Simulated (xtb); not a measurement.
C₄H₁₄Al₂O₂, singlet, geometry from GFN2-xTB (such geometries of metal compounds can be far from the true shape); GFN1-xTB (xtb).

xtb was given this input:
```
$ xtb mol.xyz --gfn 1 --ohess --json

# file mol.xyz
22

Al     1.39945989     0.03024722    -0.00093552
Al    -1.39945989    -0.03024722     0.00093552
O     -0.02594587     1.20046310     0.00049791
H     -0.04655351     2.15390639    -0.00009484
C      2.32675737     0.04789795     1.76131640
H      2.99709786    -0.81021845     1.85383065
H      1.68453308     0.03902273     2.64616284
H      2.96914623     0.92740210     1.85077888
C      2.32429823     0.05262761    -1.76442556
H      3.00396762    -0.79830224    -1.85477182
H      2.95681205     0.93890324    -1.85781076
H      1.68110833     0.03372054    -2.64841273
O      0.02594587    -1.20046310    -0.00049791
H      0.04655351    -2.15390639     0.00009484
C     -2.32429823    -0.05262761     1.76442556
H     -2.95681205    -0.93890324     1.85781076
H     -3.00396762     0.79830224     1.85477182
H     -1.68110833    -0.03372054     2.64841273
C     -2.32675737    -0.04789795    -1.76131640
H     -2.96914623    -0.92740210    -1.85077888
H     -1.68453308    -0.03902273    -2.64616284
H     -2.99709786     0.81021845    -1.85383065
```

It wrote (shortened):

```
   ID    Z sym.   atoms
    1   13 Al     1, 2
    2    8 O      3, 13
    3    1 H      4, 6-8, 10-12, 14, 16-18, 20-22
    4    6 C      5, 9, 15, 19

           -------------------------------------------------
          |                Calculation Setup                |
           -------------------------------------------------

           -------------------------------------------------
          |                 G F N 1 - x T B                 |
           -------------------------------------------------

          ...................................................
          :                      SETUP                      :
          :.................................................:
          :  # basis functions                  72          :
          :  # atomic orbitals                  70          :
          :  # shells                           46          :
          :  # electrons                        48          :
          :  # halogen bonds                     0          :
          :  max. iterations                   250          :
          :  Hamiltonian                  GFN1-xTB          :
          :  restarted?                      false          :
          :  GBSA solvation                  false          :
          :  PC potential                    false          :
          :  electronic temp.          300.0000000     K    :
          :  accuracy                    1.0000000          :
          :  -> integral cutoff          0.2500000E+02      :
          :  -> integral neglect         0.1000000E-07      :
          :  -> SCF convergence          0.1000000E-05 Eh   :
          :  -> wf. convergence          0.2000000E-04 e    :
          :  Broyden damping             0.4000000          :
          :  net charge                          0          :
          :  unpaired electrons                  0          :
          ...................................................

 iter      E             dE          RMSdq      gap      omega  full diag
   1    -28.3902995 -0.283903E+02  0.736E+00    5.17       0.0  T
   2    -28.3951981 -0.489858E-02  0.441E+00    5.10       1.0  T
   3    -28.3960450 -0.846911E-03  0.276E-01    5.06       1.0  T
   4    -28.3962660 -0.221034E-03  0.604E-02    5.04       1.0  T
   5    -28.3962919 -0.258417E-04  0.667E-03    5.05       3.2  T
   6    -28.3962922 -0.297600E-06  0.243E-03    5.05       8.8  T
   7    -28.3962922 -0.372655E-07  0.229E-04    5.05      93.0  T
   8    -28.3962922 -0.245048E-09  0.177E-05    5.05    1205.9  T
   9    -28.3962922  0.209610E-12  0.790E-06    5.05    2699.7  T

   *** convergence criteria satisfied after 9 iterations ***

         :::::::::::::::::::::::::::::::::::::::::::::::::::::
         ::                     SUMMARY                     ::
         :::::::::::::::::::::::::::::::::::::::::::::::::::::
         :: total energy             -28.130871203254 Eh    ::
         :: gradient norm              0.034180595278 Eh/a0 ::
         :: HOMO-LUMO gap              5.054155814906 eV    ::
         ::.................................................::
         :: SCC energy               -28.396292200869 Eh    ::
         :: -> electrostatic           0.090723542157 Eh    ::
         :: repulsion energy           0.274330097276 Eh    ::
         :: dispersion energy         -0.008909099660 Eh    ::
         :: halogen bond corr.         0.000000000000 Eh    ::
         :: add. restraining           0.000000000000 Eh    ::
         :: total charge               0.000000000000 e     ::
         :::::::::::::::::::::::::::::::::::::::::::::::::::::

      -----------------------------------------------------------
     |                   =====================                   |
     |                        A N C O P T                        |
     |                   =====================                   |
     |               Approximate Normal Coordinate               |
     |                Rational Function Optimizer                |
      -----------------------------------------------------------
      -----------------------------------------------------------
     |                   =====================                   |
     |                        A N C O P T                        |
     |                   =====================                   |
     |               Approximate Normal Coordinate               |
     |                Rational Function Optimizer                |
      -----------------------------------------------------------

          ...................................................
          :                      SETUP                      :
          :.................................................:
          :   optimization level            normal          :
          :   max. optcycles                   200          :
          :   ANC micro-cycles                  20          :
          :   degrees of freedom                60          :
          :.................................................:
          :   RF solver                   davidson          :
          :   write xtbopt.log                true          :
          :   linear?                        false          :
          :   energy convergence         0.5000000E-05 Eh   :
          :   grad. convergence          0.1000000E-02 Eh/α :
          :   maxmium RF displ.          1.0000000          :
          :   Hlow (freq-cutoff)         0.1000000E-01      :
          :   Hmax (freq-cutoff)         5.0000000          :
          :   S6 in model hess.         20.0000000          :
          ...................................................

generating ANC from exact Hessian ...
Using Lindh-Hessian (1995)
 Shifting diagonal of input Hessian by    9.8050666450402290E-003
 Lowest  eigenvalues of input Hessian
    0.000000    0.000000    0.000000    0.000000    0.000000    0.000000
    0.010000    0.010475    0.011407    0.012355    0.012749    0.012871
[...]
 * total energy  :   -28.1308712 Eh     change       -0.4440892E-12 Eh
 * total energy  :   -28.1344004 Eh     change       -0.3529226E-02 Eh
 * total energy  :   -28.1352460 Eh     change       -0.8455966E-03 Eh
 * total energy  :   -28.1355660 Eh     change       -0.3199866E-03 Eh
 * total energy  :   -28.1356755 Eh     change       -0.1095280E-03 Eh
 * total energy  :   -28.1357080 Eh     change       -0.3248706E-04 Eh
 * total energy  :   -28.1357195 Eh     change       -0.1148212E-04 Eh
 * total energy  :   -28.1357277 Eh     change       -0.8201628E-05 Eh
 * total energy  :   -28.1357320 Eh     change       -0.4302439E-05 Eh
   *** GEOMETRY OPTIMIZATION CONVERGED AFTER 9 ITERATIONS ***
         :: total energy             -28.135732013374 Eh    ::
[...]
   9:  0.00  10:  0.00  11:  0.01  12:  0.00  13:  0.00  14:  4.44  15:  8.18  16:  0.00
  17:  0.00  18:  0.00  19:  5.41  20:  0.00  21:  0.00  22:386.23  23:  0.00  24:141.62
  25:157.33  26:  0.00  27:140.02  28:  0.00  29:  0.00  30:  0.18  31:  0.00  32:  0.00
  33:  0.00  34:  0.00  35:496.72  36:734.71  37:171.07  38:  0.00  39:  0.00  40:924.03
  41: 19.55  42:  0.00  43:  0.00  44: 47.03  45:  0.00  46:  0.00  47:  0.00  48: 13.79
  49:  0.90  50:  0.00  51:  0.00  52:  9.44  53:  0.00  54: 99.86  55: 24.07  56:  0.00
  57:  0.00  58:185.98  59:  0.04  60:  0.00  61:  0.00  62: 31.12  63:135.24  64:  0.00
Molecule has the following symmetry elements: (i) 3*(C2) 3*(sigma)
It seems to be the D2h point group
  65: 67.45  66:  0.00
 Raman intensities (Ä⁴*amu⁻¹)
   1:  0.00   2:  0.00   3:  0.00   4:  0.00   5:  0.00   6:  0.00   7:  0.00   8:  0.00
   9:  0.00  10:  0.00  11:  0.00  12:  0.00  13:  0.00  14:  0.00  15:  0.00  16:  0.00
  17:  0.00  18:  0.00  19:  0.00  20:  0.00  21:  0.00  22:  0.00  23:  0.00  24:  0.00
  25:  0.00  26:  0.00  27:  0.00  28:  0.00  29:  0.00  30:  0.00  31:  0.00  32:  0.00
  33:  0.00  34:  0.00  35:  0.00  36:  0.00  37:  0.00  38:  0.00  39:  0.00  40:  0.00
  41:  0.00  42:  0.00  43:  0.00  44:  0.00  45:  0.00  46:  0.00  47:  0.00  48:  0.00
  49:  0.00  50:  0.00  51:  0.00  52:  0.00  53:  0.00  54:  0.00  55:  0.00  56:  0.00
  57:  0.00  58:  0.00  59:  0.00  60:  0.00  61:  0.00  62:  0.00  63:  0.00  64:  0.00
  65:  0.00  66:  0.00
 output can be read by thermo (or use thermo option).
 writing <g98.out> molden fake output.
 recommended (thermochemical) frequency scaling factor: 1.0
           -------------------------------------------------
          |             Thermodynamic Functions             |
           -------------------------------------------------

d2h symmetry found (for desy threshold:  0.10E+00) used in thermo

          ...................................................
          :                      SETUP                      :
          :.................................................:
          :  # frequencies                          60      :
          :  # imaginary freq.                       0      :
          :  linear?                             false      :
          :  only rotor calc.                    false      :
          :  symmetry                              d2h      :
          :  rotational number                       4      :
          :  scaling factor                  1.0000000      :
          :  rotor cutoff                   50.0000000 cm⁻¹ :
          :  imag. cutoff                  -20.0000000 cm⁻¹ :
          :.................................................:

    mode    ω/cm⁻¹     T·S(HO)/kcal·mol⁻¹    T·S(FR)/kcal·mol⁻¹   T·S(vib)
   ------------------------------------------------------------------------
       1     52.07    -1.41238 ( 54.05%)    -1.04433 ( 45.95%)    -1.24326
       2     77.87    -1.17586 ( 85.47%)    -0.92518 ( 14.53%)    -1.13944
       3     83.37    -1.13593 ( 88.54%)    -0.90497 ( 11.46%)    -1.10947
       4     84.46    -1.12833 ( 89.06%)    -0.90112 ( 10.94%)    -1.10348
       5     88.14    -1.10341 ( 90.62%)    -0.88848 (  9.38%)    -1.08325
       6     89.46    -1.09475 ( 91.11%)    -0.88409 (  8.89%)    -1.07602
       7    115.98    -0.94400 ( 96.66%)    -0.80719 (  3.34%)    -0.93944
       8    124.83    -0.90165 ( 97.49%)    -0.78542 (  2.51%)    -0.89873
       9    136.29    -0.85131 ( 98.22%)    -0.75941 (  1.78%)    -0.84968
      10    151.65    -0.79052 ( 98.83%)    -0.72779 (  1.17%)    -0.78979
      11    154.92    -0.77844 ( 98.93%)    -0.72147 (  1.07%)    -0.77783
      12    167.19    -0.73549 ( 99.21%)    -0.69889 (  0.79%)    -0.73520
      13    248.68    -0.51875 ( 99.84%)    -0.58129 (  0.16%)    -0.51885
      14    257.08    -0.50134 ( 99.86%)    -0.57145 (  0.14%)    -0.50144
   ------------------------------------------------------------------------

   temp. (K)  partition function   enthalpy   heat capacity  entropy
                                   cal/mol     cal/K/mol   cal/K/mol   J/K/mol
 298.15  VIB  0.100E+07             8710.550     50.463     55.647
         ROT  0.184E+06              888.752      2.981     27.068
         INT  0.184E+12             9599.302     53.444     82.716
         TR   0.174E+28             1481.254      4.968     40.870
         TOT                       11080.5562    58.4118   123.5860   517.0838

       T/K    H(0)-H(T)+PV         H(T)/Eh          T*S/Eh         G(T)/Eh
   ------------------------------------------------------------------------
    298.15    0.176580E-01    0.181809E+00    0.587197E-01    0.123089E+00
   ------------------------------------------------------------------------

         :::::::::::::::::::::::::::::::::::::::::::::::::::::
         ::                  THERMODYNAMIC                  ::
         :::::::::::::::::::::::::::::::::::::::::::::::::::::
         :: total free energy         -28.012643158227 Eh   ::
         ::.................................................::
         :: total energy              -28.135732013373 Eh   ::
         :: zero point energy           0.164150556494 Eh   ::
         :: G(RRHO) w/o ZPVE           -0.041061701347 Eh   ::
         :: G(RRHO) contrib.            0.123088855146 Eh   ::
         :::::::::::::::::::::::::::::::::::::::::::::::::::::

optimized geometry written to: xtbopt.xyz

           -------------------------------------------------
          | TOTAL ENERGY              -28.135732013373 Eh   |
          | TOTAL ENTHALPY            -27.953923466544 Eh   |
          | TOTAL FREE ENERGY         -28.012643158227 Eh   |
          | GRADIENT NORM               0.000359504616 Eh/α |
          | HOMO-LUMO GAP               4.959452701713 eV   |
           -------------------------------------------------

normal termination of xtb
```
